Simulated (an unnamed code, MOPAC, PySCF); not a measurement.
The scaffold HS-X carries different groups X. Isolated molecules, 0 K electronic values unless said otherwise. One relaxed conformer stands for each flexible species; it need not be the lowest. Strings in code marks are SMILES.

Quantity: vertical ionisation energy (energy after one electron is removed minus that of the parent at the parent's geometry), in eV.

Level 1: frozen-core MP2/cc-pVTZ // B3LYP-D3(BJ)/def2-TZVP (unnamed code)
Level 2: minus the HOMO energy of HF/STO-3G // B3LYP-D3(BJ)/def2-TZVP (PySCF)
Level 3: minus the HOMO energy of PM3 // B3LYP-D3(BJ)/def2-TZVP (MOPAC)
Level 4: minus the HOMO energy of PM7 // B3LYP-D3(BJ)/def2-TZVP (MOPAC)

```json
[
 {"species": "`COS` (C–O–S–H torsion 81°)", "level 1": "9.55", "level 2": "7.24", "level 3": "9.44", "level 4": "8.90"},
 {"species": "`[C-]#[N+]S`", "level 1": "___", "level 2": "8.16", "level 3": "9.89", "level 4": "9.02"},
 {"species": "`[SH][GeH3]`", "level 1": "9.74", "level 2": "7.08", "level 3": "___", "level 4": "___"},
 {"species": "`BS`", "level 1": "10.95", "level 2": "8.34", "level 3": "___", "level 4": "9.87"},
 {"species": "`CC(C)S` (C–C–S–H torsion 64°)", "level 1": "9.18", "level 2": "___", "level 3": "9.29", "level 4": "8.88"}
]
```

Fill in the missing entries.


- `[C-]#[N+]S`, level 1: 10.65
- `[SH][GeH3]`, level 3: 9.50
- `[SH][GeH3]`, level 4: 9.30
- `BS`, level 3: 11.15
- `CC(C)S` (C–C–S–H torsion 64°), level 2: 6.94
